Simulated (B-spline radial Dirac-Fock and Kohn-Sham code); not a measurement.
**Auger decay of the N2 hole in Md²⁺**

System: Md²⁺, [Rn] 5f13.

Level of theory: a relativistic independent-particle model: LDA orbitals of the hole state, radiative multipoles to third order, Auger rates from the Coulomb interaction with a continuum orbital, Dirac-Fock energies; an atomic code on a B-spline grid. Kinetic energies are configuration averages from the vacuum level; the two-hole energies are estimated from single-hole states.

| transition | kinetic energy (eV) | width (meV) | share (%) |
| --- | --- | --- | --- |
| N2-N4N6 | – | 542 | 4.3 |
| N2-N4N7 | – | 1930 | 15.5 |
| N2-N3O3 | 68.00 | 328 | 2.6 |
| N2-N5N6 | – | 1080 | 8.7 |
| N2-N5N7 | – | 300 | 2.4 |
| N2-N4O1 | 195.8 | 731 | 5.9 |
| N2-N3O5 | 211.4 | 290 | 2.3 |
| N2-N4O2 | 282.6 | 615 | 4.9 |
| N2-N5O2 | 352.3 | 504 | 4.0 |
| N2-N4O3 | 386.2 | 628 | 5.0 |
| N2-N4O4 | 514.9 | 323 | 2.6 |
| N2-N4O5 | 530.0 | 431 | 3.5 |
| N2-N4O7 | 675.6 | 237 | 1.9 |
| N2-N6O2 | – | 432 | 3.5 |
| N2-N7O2 | – | 650 | 5.2 |
| N2-N7O4 | – | 313 | 2.5 |

A dash stands for an energy that rests on an unreliable hole state.

Coster-Kronig rates are the weakest part of this model and often come out 1.5 to 2.5 times too large. Super-Coster-Kronig decay this fast strains the one-particle picture, and such widths tend to come out too large. The listed channels hold 75 % of the non-radiative rate. Summed by principal shells, of 12.5 eV in all: NNO 56.2 %, NNN 33.0 %, NNP 5.4 %, NOO 4.7 %, NOP 0.7 %.

Values without a named source are computed, but for edge energies of neutral atoms, which are taken from tables.
